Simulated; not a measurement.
Geometry (Å), basis def2-TZVP:
```xyz
3

Ga     0.00000     0.00000     0.00000
Cl     0.00000     0.00000    -2.03809
Cl     0.00000     0.00000     2.03809
```

Output of a run of the program:

```
WARN dft: RAYON_NUM_THREADS=1 ignored (pool sized by the plan → 1); use --threads N
Functional definition: HF
these checks for a lower state are left out or cut short: cluster_reference
integrals: 0.09 GiB planned
821 factors; integrals over basis functions are off by at most 3.4e-4 eV
mean field: 0.38 GiB planned
mean field evaluation 1: about -77335.0230 eV, gradient 2.8e1 eV
mean field evaluation 2: about -77335.1485 eV, gradient 2.8e1 eV
mean field evaluation 4: about -77337.1976 eV, gradient 2.9e0 eV
mean field evaluation 8: about -77337.2202 eV, gradient 5.9e-2 eV
mean field -77337.22019476 eV, -2842.0904211069 hartree, gradient 1.8e-6 eV, S^2 0.000000; 0 other end points of the search recorded, 0 dependent functions left out
24 core orbitals not correlated
reference -77337.22019476 eV, -2842.0904211069 hartree; 8, 8 occupied and 90, 90 virtual orbitals, 821 factors
densities: 0.28 GiB planned
second order -11.23177116 eV of doubles, -0.00000000 eV of singles
the calculation of the forces begins
mean field evaluation 16: about -77337.0350 eV, gradient 1.3e0 eV
relax step   1: F+E_penalty+E_count = -77348.45196592 eV  Δ(F+E_penalty+E_count) = +0.000e0 eV  max|allowed force component| = 1.326e-1 eV/Å  Δτ_max = 0.0000 Å  (56 SCF iters, accepted)
these checks for a lower state are left out or cut short: starts, cluster_reference, orbital_swaps, neighbouring_geometries, increment
integrals: 0.09 GiB planned
821 factors; integrals over basis functions are off by at most 3.3e-4 eV
mean field: 0.38 GiB planned
mean field -77337.21585024 eV, -2842.0902614485 hartree, gradient 9.6e-6 eV, S^2 0.000000; 0 other end points of the search recorded, 0 dependent functions left out
24 core orbitals not correlated
reference -77337.21585024 eV, -2842.0902614485 hartree; 8, 8 occupied and 90, 90 virtual orbitals, 821 factors
densities: 0.28 GiB planned
second order -11.23674177 eV of doubles, -0.00000000 eV of singles
the calculation of the forces begins
relax step   2: F+E_penalty+E_count = -77348.45259201 eV  Δ(F+E_penalty+E_count) = -6.261e-4 eV  max|allowed force component| = 4.849e-2 eV/Å  Δτ_max = 0.0075 Å  (56 SCF iters, accepted)
these checks for a lower state are left out or cut short: starts, cluster_reference, orbital_swaps, neighbouring_geometries, increment
integrals: 0.09 GiB planned
821 factors; integrals over basis functions are off by at most 3.3e-4 eV
mean field: 0.38 GiB planned
mean field evaluation 32: about -77337.2122 eV, gradient 1.3e0 eV
mean field -77337.21725969 eV, -2842.0903132450 hartree, gradient 9.6e-6 eV, S^2 0.000000; 0 other end points of the search recorded, 0 dependent functions left out
24 core orbitals not correlated
reference -77337.21725969 eV, -2842.0903132450 hartree; 8, 8 occupied and 90, 90 virtual orbitals, 821 factors
densities: 0.28 GiB planned
second order -11.23543136 eV of doubles, -0.00000000 eV of singles
the calculation of the forces begins
relax step   3: F+E_penalty+E_count = -77348.45269106 eV  Δ(F+E_penalty+E_count) = -9.905e-5 eV  max|allowed force component| = 1.265e-3 eV/Å  Δτ_max = 0.0020 Å  (57 SCF iters, accepted)
these checks for a lower state are left out or cut short: cluster_reference
integrals: 0.09 GiB planned
821 factors; integrals over basis functions are off by at most 3.3e-4 eV
mean field: 0.38 GiB planned
mean field evaluation 64: about -77337.2173 eV, gradient 1.9e-6 eV
mean field -77337.21725969 eV, -2842.0903132450 hartree, gradient 9.6e-6 eV, S^2 0.000000; 1 other end points of the search recorded, 0 dependent functions left out
24 core orbitals not correlated
reference -77337.21725969 eV, -2842.0903132450 hartree; 8, 8 occupied and 90, 90 virtual orbitals, 821 factors
densities: 0.28 GiB planned
second order -11.23543136 eV of doubles, -0.00000000 eV of singles
the calculation of the forces begins
Total energy: -77348.45269106 eV, -2842.5032077320 hartree
Atom 0 at    -0.000000    -0.000000     0.000000 Å, force     0.000000     0.000000    -0.000000 eV/Å
Atom 1 at     0.000000     0.000000    -2.043637 Å, force    -0.000000     0.000000     0.001265 eV/Å
Atom 2 at     0.000000     0.000000     2.043637 Å, force    -0.000000    -0.000000    -0.001265 eV/Å
Dipole moment:     0.000000    -0.000000     0.000000 e Å
Checks for a lower state left out: cluster_reference
```

Task: Write an input that produces this run.

Result: Several could match; the one computed here: 
Input:
```yaml
crystal:
  periodic: [false, false, false]
  atoms:
    - {symbol: Ga, position_ang: [0.00000000, 0.00000000, 0.00000000]}
    - {symbol: Cl, position_ang: [-0.00000000, -0.00000000, -2.03809334]}
    - {symbol: Cl, position_ang: [0.00000000, 0.00000000, 2.03809334]}
basis:
  gaussian:
    orbitals: def2-TZVP
total_charge: 1
magnetization: {spin_polarized: false}
correlation: {method: mp2, electrons: outside_noble_gas}
relax: {f_tol: 0.003, max_steps: 100}
```
